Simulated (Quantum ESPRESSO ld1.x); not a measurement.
The neptunium ion Np50+, configuration [Kr] 4d7.

Method: Dirac Kohn-Sham, LDA (Slater exchange, Perdew-Zunger correlation), spin-unpolarised, spherical densities, point nucleus; open shells are shared between the two j in proportion to 2j + 1; computed with ld1.x of Quantum ESPRESSO 7.5.

Energy parts (eV):
| part | energy |
|---|---|
| total | -737595 |
| kinetic | 921292 |
| electron-nucleus | -1802757 |
| Hartree | 153943 |
| exchange-correlation | -10074 |

Orbitals (lengths in bohr, moments of r in powers of bohr; r(90%) holds 90 % of the orbital's charge):
1s1/2: occ. 2; eigenvalue (eV) -121344; r(90%) 0.0249
2s1/2: occ. 2; eigenvalue (eV) -24779.6; r(90%) 0.0880
2p1/2: occ. 2; eigenvalue (eV) -23991.6; r(90%) 0.0762
2p3/2: occ. 4; eigenvalue (eV) -19952.2; r(90%) 0.0899
3s1/2: occ. 2; eigenvalue (eV) -8080.80; r(90%) 0.212
3p1/2: occ. 2; eigenvalue (eV) -7730.20; r(90%) 0.204
3p3/2: occ. 4; eigenvalue (eV) -6777.18; r(90%) 0.228
3d3/2: occ. 4; eigenvalue (eV) -6235.28; r(90%) 0.204
3d5/2: occ. 6; eigenvalue (eV) -6042.14; r(90%) 0.210
4s1/2: occ. 2; eigenvalue (eV) -3621.84; r(90%) 0.416
4p1/2: occ. 2; eigenvalue (eV) -3465.48; r(90%) 0.415
4p3/2: occ. 4; eigenvalue (eV) -3160.57; r(90%) 0.452
4d3/2: occ. 2.8; eigenvalue (eV) -2921.25; r(90%) 0.443
4d5/2: occ. 4.2; eigenvalue (eV) -2859.84; r(90%) 0.453

The highest occupied level is 4d5/2 at -2859.8 eV. The density falls to 0.001 e/bohr^3 at r = 0.87 bohr. Summed over all electrons, <r^2> = 2.034 bohr^2, which gives a Langevin (diamagnetic) susceptibility term of -1.61 x 10^-6 cm^3/mol.

The run behind this took 1.1 s on one thread (processor not recorded).
